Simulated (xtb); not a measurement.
xtb input:

```bash
xtb mol.xyz --gfn 2 --sp --chrg -1 --uhf 0
```
mol.xyz:
```
9

C     -1.89250856    -0.24898190     0.15829436
C     -0.77498054    -1.02860056     0.19296365
C      0.59694303    -0.69797606     0.05745118
C      1.07104325     0.59258622    -0.15204584
N      1.47413724     1.67735991    -0.32843774
H     -1.83610857     0.82274702     0.00639728
H     -2.87552666    -0.68570982     0.28302589
H     -0.94699913    -2.09498305     0.35168856
H      1.33669064    -1.48573980     0.11797233
```

Task: Which total energy does the run end on?

Result: -13.63263 Eh (GFN2-xTB).
